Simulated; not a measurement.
A set of 12 reactions (substitution), with CCSD(T)/CBS values in kJ/mol:

```tsv
reaction	ΔE
`OC[SiH]1[SiH2][SiH2]1` + `[NH2][AlH2]` → `OC[NH][AlH2]` + `[SiH2]1[SiH2][SiH2]1`	22.6
`BO[SiH2]SC` + `[CH3][In]([NH2])[OH]` → `C[O][In]([CH3])[NH2]` + `BO[SiH2]S`	49.6
`C[CH](C)[AlH][SH]` + `OC[SeH]` → `COC[SeH]` + `C[CH2][AlH][SH]`	28.7
`[CH3][Ga]([NH2])[NH2]` + `O[SiH](O)S` → `CS[SiH](O)O` + `[NH2][GaH][NH2]`	47.1
`C[Si](F)(F)C=O` + `[NH2][SnH2][OH]` → `O=C[NH][SnH2][OH]` + `C[SiH](F)F`	-99.5
`N=C(O)S` + NH₃ → `N=C(N)S` + H₂O	-10.0
`CO[CH2][AlH][F]` + H₂S → `[F][AlH][CH2]S` + CH₃OH	-46.1
`C/C=[CH]/[AlH2]` + HCl → `[AlH2]/[CH]=C/Cl` + CH₄	9.9
`C/C=[CH]/[AlH2]` + `[F][In]([F])[SH]` → `C[S][In]([F])[F]` + `C=[CH][AlH2]`	31.5
`CO[CH2][ZnH]` + `CNCO` → `CN(C)CO` + `O[CH2][ZnH]`	-12.3
`[CH3][Ga]([Cl])[C]#N` + `OC(F)[SiH3]` → `N#COC(F)[SiH3]` + `[CH3][GaH][Cl]`	146.0
`C[SiH](O)F` + `[SiH3][NH][GeH3]` → `C[N]([SiH3])[GeH3]` + `O[SiH2]F`	92.6
```

Program: an electronic-structure code. Geometries: PBE0-D4/def2-TZVP. ΔE: electronic, gas phase. CCSD(T)/CBS is the MP2 limit (def2-TZVPP, def2-QZVPP) plus CCSD(T) − MP2 in def2-TZVPP, frozen cores. This one scheme is used for every species. Double bonds are as drawn, so ΔE can hold a change between cis and trans. Functionals use def2-TZVPP. Elements past krypton have def2 core potentials. For Ga, Ge, In, Se, Sn outer-core shells are correlated without core-valence functions, which leaves a few kJ/mol of doubt a bond. Scalar relativity is left out up to krypton. One conformer a species, not always the lowest.

Give the mean, mean absolute and largest difference (level minus CCSD(T)/CBS, kJ/mol) for: PBE-D4, PBE0-D4, ωB97M-V, B2PLYP, PBE, r2SCAN, MP2/def2-TZVPP, SCS-MP2/def2-TZVPP, CCSD/def2-TZVPP, CCSD(T)/def2-TZVPP, HF/def2-QZVPP, MP2/def2-QZVPP, SCS-MP2/def2-QZVPP, HF/CBS(def2). (An estimate is asked.)

Computed: 
```
             level  mean  mean absolute  largest
            PBE-D4  -4.0            6.1    -26.3
           PBE0-D4  -2.7            4.6    -19.8
           ωB97M-V  -0.5            3.6     -9.7
            B2PLYP  -1.5            4.5     -9.4
               PBE  -3.6            6.6    -26.5
            r2SCAN  -3.1            7.0    -20.0
    MP2/def2-TZVPP   0.0            2.3     -6.9
SCS-MP2/def2-TZVPP  -0.6            2.4     -4.9
   CCSD/def2-TZVPP   0.6            3.2     -6.8
CCSD(T)/def2-TZVPP   0.0            2.7      5.6
     HF/def2-QZVPP  -1.3            7.8     17.1
    MP2/def2-QZVPP   0.0            2.9     -5.9
SCS-MP2/def2-QZVPP  -0.5            1.4     -3.2
      HF/CBS(def2)  -1.3            7.8     17.2
```

The largest T1 diagnostic in the set is 0.016, for `[F][In]([F])[SH]` (customary mark 0.02).

CCSD(T)/CBS is a level of theory with its own doubt, and the functionals carry their triple-zeta basis error, so these figures describe this set and don't rank the functionals.

Wall times of runs on species here (2 to 14 atoms): PBE-D4/def2-TZVPP single point (47 runs), 0.2 to 18 s each on 2 to 4 threads, plus one NVIDIA H100 GPU for one of the runs; CCSD(T)/def2-QZVPP single point (8 runs), 0.95 to 87 s each on 2 threads, plus one NVIDIA H100 GPU for one of the runs; MP2/def2-QZVPP single point (37 runs), 4.8 to 84 s each on 2 to 4 threads, plus one NVIDIA H100 GPU for one of the runs; PBE0-D4/def2-TZVP vibrational analysis (40 runs), 0.8 s to 9.5 min each on 2 to 4 threads, plus one NVIDIA H100 GPU for one of the runs. They ran on various AMD EPYC, Arm Neoverse and Intel Xeon processors (where recorded). Some hosts and some GPUs were shared, and the program was a development build.
